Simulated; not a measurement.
All-electron atom: the einsteinium ion Es2+ in [Rn] 5f10 7s1 (not the ground configuration).

All-electron calculation, scalar-relativistic Kohn-Sham, r2SCAN, spin-unpolarised, spherical densities, finite nucleus; meta-GGA in the generalised Kohn-Sham scheme; Fermi nuclear charge, rms radius 5.85 fm (estimated from 0.836 A^(1/3) + 0.57 fm). Program: a radial shooting solver on a logarithmic mesh with Libxc functionals.

Energy parts (eV):
total: -919680.26
kinetic: 1117711.36
electron-nucleus: -2359456.60
Hartree: 336743.97
exchange-correlation: -14679.00

Orbitals (lengths in bohr, moments of r in powers of bohr; r(max) is where P^2 peaks; r(90%) holds 90 % of the orbital's charge):
orbital	occ.	eigenvalue (eV)	r(max)	r(90%)	<r^2>
1s	2	-139157.8	0.007063	0.0228	0.0002114
2s	2	-26836.61	0.04295	0.0802	0.003124
2p	6	-21673.56	0.03756	0.0799	0.002917
3s	2	-6963.989	0.1222	0.194	0.02003
3p	6	-5550.657	0.1268	0.207	0.02217
3d	10	-4456.885	0.1042	0.195	0.01862
4s	2	-1872.266	0.2712	0.406	0.09096
4p	6	-1410.730	0.2933	0.445	0.1083
4d	10	-991.9030	0.2959	0.471	0.1173
4f	14	-566.3271	0.2540	0.476	0.1117
5s	2	-445.5906	0.5544	0.816	0.3754
5p	6	-298.8604	0.6191	0.930	0.4820
5d	10	-155.7697	0.6899	1.10	0.6504
6s	2	-79.4879	1.162	1.80	1.798
6p	6	-44.4595	1.402	2.28	2.805
5f	10	-25.1692	0.8396	1.74	1.456
7s	1	-17.0452	2.874	4.54	11.29

The highest occupied level is 7s at -17.045 eV. The density falls to 0.001 e/bohr^3 at r = 4.17 bohr. The electron density at the nucleus is 1.255e+07 e/bohr^3 (large components only). Summed over all electrons, <r^2> = 60.38 bohr^2, which gives a Langevin (diamagnetic) susceptibility term of -47.8 x 10^-6 cm^3/mol.

Timing: the run behind this took 0.13 s of wall time on one thread (processor not recorded).
